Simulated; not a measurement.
These are the eigenvalues of the occupied orbitals of an atom or ion with whole-number occupations (eV). Calculated with a radial shooting solver on a logarithmic mesh with Libxc functionals: scalar-relativistic Kohn-Sham, PBEsol, spin-polarised, spherical densities, finite nucleus; Fermi nuclear charge, rms radius of each element as measured or else 0.836 A^(1/3) + 0.57 fm.

| orbital | eigenvalue |
|---|---|
| 1s up | -155441.0 |
| 1s down | -155440.9 |
| 2s up | -34631.92 |
| 2s down | -34626.37 |
| 2p up | -28684.90 |
| 2p down | -28679.81 |
| 3s up | -12694.73 |
| 3s down | -12687.32 |
| 3p up | -11047.29 |
| 3p down | -11040.31 |
| 3d up | -9921.425 |
| 3d down | -9912.836 |

Which element is it, and in what charge state? The configuration may be excited. Open shells, if any, are filled with parallel spins first.

Answer. Z = 102, nobelium, charge +75: No75+ in [Ar] 3d9. The list shows which subshells hold electrons but not how many an open one holds; the 1s level, -5712.4 hartree, gives Z - s = 106.9 by -(Z - s)^2/2, which with screening and relativity narrows Z to a few neighbours, and the depths of the outer levels then fix element, charge and occupations together.

Timing: the calculation behind this took 0.2 s on one thread (processor not recorded).
